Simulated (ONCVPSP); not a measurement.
# americium: ONCV pseudisation with LDA (Perdew-Wang 92), scalar-relativistic reference atom.

ONCVPSP 4.0.1 input, shortened (lines: element, Z, core and valence counts, functional; n l f; lmax; l rc ep ncon nbas qcut; lloc lpopt rc5 dvloc0; l nproj debl; icmod fcfact rcfact), LDA (Perdew-Wang 92), scalar-relativistic:

```
  Am 95.00   13    4  -001012      upf
    1    0    2.00
    2    0    2.00
    2    1    6.00
    3    0    2.00
    3    1    6.00
    3    2   10.00
    4    0    2.00
    4    1    6.00
    4    2   10.00
    4    3   14.00
    5    0    2.00
    5    1    6.00
    5    2   10.00
    5    3    7.00
    6    0    2.00
    6    1    6.00
    7    0    1.75
    3
    0    2.50    0.00    4    7    6.00
    1    1.65    0.00    3    6    5.10
    2    2.20    0.37    5    7    4.50
    3    1.75    0.00    4    8    8.70
    4    5    1.30    0.00
    0    2    3.40
    1    2    3.30
    2    2    3.40
    3    1    1.60
    3    6.00    1.30
```

All-electron outer shells of the reference configuration (LDA (PZ), scalar-relativistic, ld1.x):

```
shell  level (eV)  outermost node (bohr)  outermost maximum (bohr)
   6s      -52.57                   0.73                      1.26
   6p      -24.52                   0.83                      1.52
   7s       -5.33                   1.65                      3.35
   5f       -4.17                   0.41                      0.96
```

**Question.** Does this generation succeed?

**Answer.** No. ONCVPSP 4.0.1 stopped with "test_data: must have ncon+3 <= nbas <= ncon+5, l= 2": the input breaks a rule of the program on the basis size: nbas must lie between ncon + 3 and ncon + 5.

Cost: the ONCVPSP run behind this lasted 0.01 s of wall time on one thread (processor not recorded).
